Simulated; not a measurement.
The gradient vanishes at this geometry of digermane.

```xyz
8

Ge    -1.2087     0.1198    -0.0207
Ge     1.2087    -0.1198     0.0207
H     -1.8148    -0.7298    -1.1493
H     -1.6005     1.5878    -0.2539
H     -1.8182    -0.3394     1.3137
H      1.6741    -1.0764    -1.0889
H      1.6708    -0.6842     1.3738
H      1.8886     1.2419    -0.1952
```
Charge 0, spin multiplicity 1.

Question: Minimum or saddle, according to PBE0/def2-TZVP, restricted?

Answer: First-order saddle, 106i cm⁻¹. Harmonic wavenumbers (cm⁻¹): 106i, 268, 389, 389, 549, 549, 757, 842, 880, 880, 890, 890, 2144, 2151, 2152, 2152, 2161, 2161. The imaginary mode moves all six hydrogens equally, twisting the two eclipsed GeH₃ groups against each other. Stepping along it and relaxing lowers the energy by 0.66 kcal/mol: the bonds are kept (that point against this one: another conformation, H–Ge–Ge–H torsions 60° against 0/120°), and the point group is then D3d (minimum).
